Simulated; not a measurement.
All-electron atom: Cm+ in [Rn] 5f7 7s2. All-electron calculation, scalar-relativistic Kohn-Sham, LDA (Slater exchange, Perdew-Wang correlation), spin-polarised, spherical densities, finite nucleus; open shells are filled with parallel spins first (spin-orbit coupling, left out, can overturn this in heavy ions); Fermi nuclear charge, rms radius 5.8153 fm. Program: a radial shooting solver on a logarithmic mesh with Libxc functionals.

Normalised radial functions P(r) = r R(r), r in bohr:

r            6p up  6p down  7s down
0.0007229   0.0016   0.0015   0.0221
0.001159    0.0033   0.0032   0.0294
0.001858    0.0070   0.0068   0.0378
0.002979    0.0146   0.0141   0.0455
0.004814    0.0301   0.0291   0.0488
0.007717    0.0584   0.0566   0.0406
0.01237     0.1042   0.1009   0.0126
0.01999     0.1584   0.1535  -0.0359
0.03206     0.1680   0.1627  -0.0720
0.05139     0.0422   0.0409  -0.0312
0.08239    -0.1919  -0.1859   0.0806
0.1332     -0.1537  -0.1489   0.0528
0.2135      0.2756   0.2671  -0.1318
0.3422      0.0967   0.0933   0.0230
0.5531     -0.4928  -0.4769   0.1750
0.8867      0.1920   0.1875  -0.2312
1.422       0.9201   0.9027  -0.1519
2.279       0.5470   0.5648   0.4610
3.683       0.0986   0.1127   0.5816
5.905       0.0042   0.0057   0.2110
9.466       0.0000   0.0000   0.0183

6p up: eigenvalue -34.948 eV, 4 radial nodes at r = 0.0562, 0.159, 0.365, 0.817 bohr, <r> = 1.66 bohr, 90 % of the charge inside 2.39 bohr. 6p down: eigenvalue -32.296 eV, 4 radial nodes at r = 0.0562, 0.159, 0.365, 0.816 bohr, <r> = 1.69 bohr, 90 % of the charge inside 2.45 bohr. 7s down: eigenvalue -10.482 eV, 6 radial nodes at r = 0.0142, 0.0591, 0.152, 0.331, 0.696, 1.61 bohr, <r> = 3.51 bohr, 90 % of the charge inside 5.04 bohr.

Timing: the run behind this needed 1.9 s on one thread (processor not recorded).
